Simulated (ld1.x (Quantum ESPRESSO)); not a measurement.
**Ag (Z = 47): ultrasoft pseudisation with PBE, fully relativistic reference atom.**

| Item | Value |
| --- | --- |
| Element | silver (Ag) |
| Generator | ld1.x (Quantum ESPRESSO) 7.5 |
| Type | ultrasoft |
| Functional | PBE |
| Relativity | fully relativistic |
| Frozen core | [Ar] 3d10 4s2 |
| Valence charge | 17 |
| Reference configuration | 4p6 4d10 5s0 5p0 (charge +1) |
| Partial waves | 5s (bound, empty): rcut 1.35, rcutus 1.90 bohr; 5s channel at -0.3 Ry: rcut 1.35, rcutus 1.90 bohr; 4p (bound): rcut 1.35, rcutus 1.65 bohr; 5p (bound, empty): rcut 1.35, rcutus 1.65 bohr; 4d (bound): rcut 1.45, rcutus 1.55 bohr; 4d channel at 3.35 Ry: rcut 1.45, rcutus 1.55 bohr |
| Local potential | all-electron potential smoothed inside 1.70 bohr (lloc = -1) |
| Core correction | none |
| Augmentation charge | PSQ, inside the norm-conserving radii |

Open shells are filled in proportion to 2j + 1 (rel_dist='average').

**Question.** Is the overlap operator S = 1 + Σ q|β⟩⟨β| positive definite (Bessel basis up to 400 Ry)?

**Answer.** No: its lowest eigenvalue is -0.079, in the s channel, so the generalised eigenproblem breaks down once the basis is large enough.

Its largest configuration-test error is -102 meV (4p6 4d7 5s0 5p0). 3 of 7 tests not solved or not reliable. Not counted: 4p6 4d10 5s1 5p0 (pseudo-atom not self-consistent, printed error -31.4 eV); 4p5 4d10 5s1 5p0 (solver errors, printed error -4.0 eV); 4p6 4d10 5s0.5 5p0 (solver errors, printed error -884 meV).

The ghost test of this file was not conclusive. Its overlap operator is not positive definite in a basis up to 400 Ry (lowest eigenvalue s -0.08), so the file is unfit for use: the generalised eigenproblem breaks down once the basis is large enough, and its test numbers describe a broken file.

The run behind this took 4 s (wall time) on one thread (processor not recorded).
